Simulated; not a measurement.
Results of a calculation; reference values are marked as such.
Co3+, configuration [Ne] 3p6 3d8 (not the ground configuration).

Code: a radial shooting solver on a logarithmic mesh with Libxc functionals. Model: non-relativistic Kohn-Sham, exchange-only r2SCAN, spin-polarised, spherical densities, point nucleus; open shells are filled with parallel spins first; meta-GGA in the generalised Kohn-Sham scheme.

Energy parts (hartree):
part                   energy
total             -1372.11685
kinetic            1372.11686
electron-nucleus  -3238.24620
Hartree             550.19794
exchange            -56.18544

Orbitals (lengths in bohr, moments of r in powers of bohr; <r^-3> diverges for s and p1/2):
orbital,occ.,eigenvalue (hartree),<r>,<1/r>,<r^-3>
1s down,1,-278.9500,0.05691,26.51,-
1s up,1,-278.9496,0.05691,26.51,-
2s up,1,-34.40666,0.2582,5.725,-
2s down,1,-34.34651,0.2579,5.732,-
2p up,3,-30.02405,0.2261,5.667,529.1
2p down,3,-29.97896,0.2257,5.673,530.3
3p up,3,-3.97863,0.8032,1.704,68.16
3p down,3,-3.84389,0.8082,1.693,67.10
3d up,5,-1.75800,0.9113,1.414,6.973
3d down,3,-1.63309,0.9336,1.391,6.768

The highest occupied level is 3d down at -44.439 eV. Virial ratio -V/T = 2.00000. Spin moment in Bohr magnetons: 2. The density falls to 0.001 e/bohr^3 at r = 2.73 bohr.

The run behind this took 0.07 s of wall time on one thread (processor not recorded).
